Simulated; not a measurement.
Harmonic frequencies (cm⁻¹) at PBE0-D4/def2-TZVP from the program: 55, 110, 142, 198, 232, 376, 434, 480, 580, 676, 734, 792, 820, 908, 924, 1102, 2203, 2231, 2354, 2439, 3884.

Each molecule was computed in one conformer, which needn't be the lowest.

Task: Which molecule is it?
A. `C[Te]BF`
B. `[BH2][SnH2][NH2]`
C. `C#CC1[SiH2]S1`
D. `OP[SiH2][SeH]`

Result: D.

Wall times of runs on species here: PBE0-D4/def2-TZVP vibrational analysis (4 runs), 1.9 to 3.2 min each. They ran on 2 to 4 threads of various Arm Neoverse and Intel Xeon processors. Shared hosts; development build.
